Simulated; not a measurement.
Polarisability of the hassium ion Hs+, [Rn] 5f14 6d5 7s2, at imaginary frequency. Calculated with a radial shooting solver on a logarithmic mesh with Libxc functionals: scalar-relativistic Kohn-Sham, PBE, spin-polarised, spherical densities, finite nucleus; open shells are filled with parallel spins first (spin-orbit coupling, left out, can overturn this in heavy ions); Fermi nuclear charge, rms radius 5.97 fm (estimated from 0.836 A^(1/3) + 0.57 fm). Response by self-consistent Sternheimer equations with the Hartree and adiabatic LDA kernel, the relativistic mass of each level held fixed and spin-orbit coupling left out.

w (hartree),alpha1(iw) (bohr^3)
0.00266,28.38
0.0143,28.34
0.0360,28.16
0.0697,27.58
0.118,26.23
0.186,23.75
0.280,20.08
0.413,15.72
0.605,11.44
0.892,7.773
1.35,4.907
2.12,2.827
3.59,1.426
6.94,0.5649
17.5,0.1298

Static values: alpha1 = 28.38 bohr^3 (4.205 angstrom^3; uncoupled 55.53). C6 = 304.9, triple-dipole C9 = 5932 atomic units. One-pole (London) frequency 4 C6 / (3 alpha1^2) = 0.505 hartree, against 0.521 for minus the highest occupied eigenvalue.

Run time: the calculation behind this took 2.1 s of wall time on one thread (processor not recorded).
